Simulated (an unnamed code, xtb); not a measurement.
A geometry optimisation of CH4FNSi+ with r2SCAN-D4/def2-SVP

The starting geometry of this gas-phase doublet was built from a drawn formula by distance geometry and a force field; its bonds are those of `[NH]C[SiH+]F`.

```tsv
atom	x (Å)	y (Å)	z (Å)
C	0.1260	1.1840	0.5783
F	2.0926	3.0746	1.4227
N	-0.9003	1.0617	-0.4662
Si	0.6402	2.9866	0.6912
H	-1.1790	0.0439	-0.4983
H	1.0109	0.5544	0.2769
H	-0.2080	0.8337	1.4932
H	-0.3093	3.8243	1.5393
```

Task: Predict what it relaxes into with r2SCAN-D4/def2-SVP.

Result: A new bond forms, giving a structure given below by its coordinates. Contacts that close: N3–Si4 (2.72 → 1.75 Å).

The energy falls by 2.55 eV over 23 steps:

| step | E − E(last) (eV) |
| --- | --- |
| 1 | 2.548 |
| 3 | 1.601 |
| 6 | 1.392 |
| 8 | 1.200 |
| 11 | 0.410 |
| 13 | 0.276 |
| 16 | 0.089 |
| 18 | 0.013 |
| 21 | 0.000 |
| 23 | 0.000 |

Final geometry (Å):

```
atom    x (Å)    y (Å)    z (Å)
   C   0.2089   0.7295   0.8755
   F   1.8518   3.1378   0.5128
   N  -0.2537   1.4305  -0.2458
  Si   0.3497   2.7134   0.7721
   H  -1.2234   1.2784  -0.5485
   H   1.3027   0.5604   0.9306
   H  -0.4214  -0.0066   1.3904
   H  -0.5413   3.7198   1.3501
```

From the same start GFN2-xTB reaches the same bonding as this run.

The end wasn't checked by frequencies. Open shells are spin-unrestricted. Run with the unnamed code, 43 s on 2 threads of Intel(R) Xeon(R) 6975P-C (Granite Rapids) (shared host).
